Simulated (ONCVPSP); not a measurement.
# Pseudopotential generation for Pb (Z = 82): ONCV, PBEsol, fully relativistic.

Pb, optimised norm-conserving Vanderbilt (ONCV), made with ONCVPSP 4.0.1 (PBEsol, fully relativistic). Core [Xe] 4f14 5d10, reference 6s2 6p1.75 (charge +0.25). Waves: 6s: rc 1.50 bohr, ncon 4, nbas 7, qcut 5.6 1/bohr, 2 projectors, debl 2 Ha; 6p: rc 2.05 bohr, ncon 5, nbas 9, qcut 3.3 1/bohr, 1 projector; d scattering state at 0.17 Ha: rc 1.70 bohr, ncon 3, nbas 7, qcut 5.1 1/bohr, 1 projector. Local part: polynomial inside 1.30 bohr (lpopt 5, dvloc0 -1 Ha). Core correction: none.

Open shells are filled in proportion to 2j + 1.

All-electron outer shells of the reference configuration (PBEsol, scalar-relativistic, ld1.x):

```tsv
shell	level (eV)	outermost node (bohr)	outermost maximum (bohr)
5p	-87.59	0.49	0.88
5d	-22.93	0.52	1.07
6s	-13.77	1.01	1.95
6p	-4.99	1.18	2.60
```

Task: Does this generation succeed?

Result: No. ONCVPSP 4.0.1 stopped with "optimize: ERROR ps0norm > uunorm, code will stop": the continuity conditions at rc already need more norm inside rc than the all-electron wave has, so norm conservation cannot be met. It happened in the s channel.

Timing: the ONCVPSP run behind this lasted 0.43 s of wall time on one thread (processor not recorded).
